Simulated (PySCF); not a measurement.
One group Y is varied and pulled off as a radical: Y-Sn(OCH3)3. Gas-phase values, no solvent. Each species was relaxed from one start; no search for lower structures was made at this level. In the def2 sets, heavy atoms carry core potentials. Strings in code marks are SMILES.

Calculation: PBE0-D3(BJ)/def2-SVP in PySCF 2.14.0. All candidates: neutral, multiplicity 1. Delta-SCF ions had no search for a lower state. Excitations are Tamm–Dancoff values on a coarser integration grid. The basis has no diffuse functions, so Rydberg states are missing or too high.

The vertical ionisation energy (Delta-SCF) comes out as 8.66 eV. The S1 excitation (TDA) is 5.16 eV and the T1 excitation (TDA) comes out as 3.90 eV.

**Question.** Say which member has these values.
(A) `C[CH2][Sn]([O]C)([O]C)[O]C`
(B) `C=C[CH2][Sn]([O]C)([O]C)[O]C`
(C) `CCC[CH2][Sn]([O]C)([O]C)[O]C`
(D) `C[O][Sn]([O]C)([O]C)[C](F)(F)F`

**Answer.** B, `C=C[CH2][Sn]([O]C)([O]C)[O]C`. The others give `CCC[CH2][Sn]([O]C)([O]C)[O]C`: 8.94 eV, 5.45 eV, 4.92 eV; `C[CH2][Sn]([O]C)([O]C)[O]C`: 9.00 eV, 5.44 eV, 4.91 eV; `C[O][Sn]([O]C)([O]C)[C](F)(F)F`: 9.62 eV, 5.10 eV, 4.59 eV
